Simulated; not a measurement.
Species: Sm18+. Configuration: [Kr] 4d8 (the NIST ground configuration).

All-electron calculation, Dirac Kohn-Sham, PW91, spin-unpolarised, spherical densities, point nucleus; open shells are shared between the two j in proportion to 2j + 1. Program: a radial shooting solver on a logarithmic mesh with Libxc functionals.

Energy parts (hartree):
total: -10319.2987
kinetic: 11200.6105
electron-nucleus: -24556.9933
Hartree: 3258.4170
exchange-correlation: -221.3329

Orbitals (lengths in bohr, moments of r in powers of bohr; <r^-3> diverges for s and p1/2; r(max) is where P^2 peaks; r(90%) holds 90 % of the orbital's charge):
| orbital | occ. | eigenvalue (hartree) | r(max) | r(90%) | <r^-3> | <r^4> |
|---|---|---|---|---|---|---|
| 1s1/2 | 2 | -1730.270 | 0.01449 | 0.0411 | - | 1.317e-06 |
| 2s1/2 | 2 | -296.2916 | 0.08231 | 0.150 | - | 0.0002113 |
| 2p1/2 | 2 | -281.6895 | 0.06236 | 0.133 | - | 0.0001314 |
| 2p3/2 | 4 | -259.5286 | 0.06800 | 0.142 | 8890 | 0.0001695 |
| 3s1/2 | 2 | -77.57963 | 0.2337 | 0.373 | - | 0.008233 |
| 3p1/2 | 2 | -71.31122 | 0.2207 | 0.366 | - | 0.007527 |
| 3p3/2 | 4 | -66.80181 | 0.2326 | 0.383 | 1866 | 0.009086 |
| 3d3/2 | 4 | -55.95047 | 0.1855 | 0.356 | 311.1 | 0.006649 |
| 3d5/2 | 6 | -54.97070 | 0.1889 | 0.361 | 278.8 | 0.007046 |
| 4s1/2 | 2 | -27.31176 | 0.5297 | 0.794 | - | 0.1724 |
| 4p1/2 | 2 | -24.84297 | 0.5328 | 0.813 | - | 0.1879 |
| 4p3/2 | 4 | -23.72659 | 0.5556 | 0.845 | 466.9 | 0.2195 |
| 4d3/2 | 3.2 | -19.61715 | 0.5563 | 0.885 | 70.64 | 0.2598 |
| 4d5/2 | 4.8 | -19.39783 | 0.5632 | 0.895 | 62.99 | 0.2712 |

The highest occupied level is 4d5/2 at -527.84 eV. Summed over all electrons, <r^2> = 7.633 bohr^2, which gives a Langevin (diamagnetic) susceptibility term of -6.05 x 10^-6 cm^3/mol. For comparison, the ionisation energy in NIST's Atomic Spectra Database is 543 eV (theoretical). In exact Kohn-Sham theory the highest level is minus the ionisation energy, but local and semilocal functionals leave it too shallow, through self-interaction and a potential that decays too fast; potentials with the right tail come closer.

Beside tabulated values, note that spin-unpolarised runs miss the spin-polarisation part of the exchange energy of open shells.

Timing: the calculation behind this needed 0.09 s of wall time on one thread (processor not recorded).
